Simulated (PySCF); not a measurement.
An isoelectronic set: 133 electrons

CCSD(T) in PySCF with def2-SVP on every atom (core potentials on In, Sn, Sb, Te, I, Tl, Pb, Bi, At), for the lowest determinant that a PBE0 search found; no spin–orbit coupling. All have 133 electrons, 9 of them in the valence shells, and the same state, a doublet (π ↑). For ions De leads to the atom and ion picked by measured ionisation energies and electron affinities.

```
species  difference of nuclear charges  Re (Å)  ωe (cm⁻¹)  k (mdyn/Å)  De (eV)  dissociates to
   TlTe                             29   2.948        137       0.881     2.20         Tl + Te
   SbPb                             31   2.770        176        1.39     1.62         Sb + Pb
   SnBi                             33   2.768        178        1.41     1.63         Sn + Bi
   TlI⁺                             28   3.522       58.2       0.157      n/a         Tl⁺ + I
  InAt⁺                             36   3.469       66.7       0.195      n/a        In⁺ + At
```

Correlated steps freeze 8 core orbitals. Correlated levels converge slowly with the basis: in double zeta they bind strong bonds too weakly, by up to about 1 eV, and carry superposition errors of some tenths. These are scalar-relativistic numbers at best; spin–orbit coupling would shift them, the dissociation energy most. States were picked by a PBE0 search and need not be the measured ground states.
